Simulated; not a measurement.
Consider the ligand exchange at a Ge–C bond: `[AlH2][CH2][GeH3]` + `CC=N` → `C/C=[N]\[GeH3]` + `[CH3][AlH2]`.

Gas-phase electronic energies from the program, PBE0-D4/def2-TZVP geometries. CCSD(T)/CBS adds triple-zeta CCSD(T) − MP2 to the extrapolated MP2 energy (def2 sets, frozen cores). This one scheme is used for every species. DFT in def2-TZVPP. For Ge outer-core shells are correlated without core-valence functions, which leaves a few kJ/mol of doubt a bond. Scalar relativity is left out up to krypton. One conformer a species, not always the lowest.

Q: Is it downhill or uphill in electronic energy at CCSD(T)/CBS, and by how much? (Estimate.)

A: the program gave: Uphill: ΔE = +1.7 kcal/mol.

Q: What do these levels give: ωB97M-V, HF/def2-TZVPP, MP2/def2-TZVPP, HF/def2-QZVPP, SCS-MP2/def2-QZVPP, MP2/CBS(def2)? (Estimate.)

A: The calculation gave: ωB97M-V 1.1, HF/def2-TZVPP 0.5, MP2/def2-TZVPP 1.2, HF/def2-QZVPP 0.4, SCS-MP2/def2-QZVPP 0.9, MP2/CBS(def2) 1.2 kcal/mol.

Largest T1 diagnostic among the species: 0.013.

In def2-TZVPP, CCSD(T) changes the Hartree–Fock value by +1.2 kcal/mol (the triples alone add −0.1 kcal/mol) and MP2 changes it by +0.8 kcal/mol.

Wall times of runs on species here (7 to 11 atoms): PBE0-D4/def2-TZVPP single point (4 runs), 1.1 to 3 s each on 2 to 4 threads; CCSD(T)/def2-QZVPP single point, 6.2 min on 2 threads. The processor was Arm Neoverse V1 (where recorded). Some hosts were shared, so the times are rough. The program was a development build.
